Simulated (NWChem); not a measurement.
```
                SMILES          formula  geometry optimised at
-  -------------------  ---------------  ---------------------
A  [Ga]([OH])([F])[Br]          GaHOBrF          PBE0/def2-SVP
B       [NH2][SnH2][F]           SnNH4F          PBE0/def2-SVP
C         [Cl][Sn][Br]  SnBrCl, singlet          PBE0/def2-SVP
D         [I][Sn][CH3]  CH3ISn, singlet          PBE0/def2-SVP
```

**Question.** Rank by static isotropic polarisability, lowest first, as NWChem gives it at B3LYP/def2-SVPD; def2 core potentials past Kr. Flexible species stand in one conformer each, which need not be the lowest.

**Answer.** B (48.5 bohr³), A (51.4 bohr³), C (80.5 bohr³), D (98.9 bohr³)
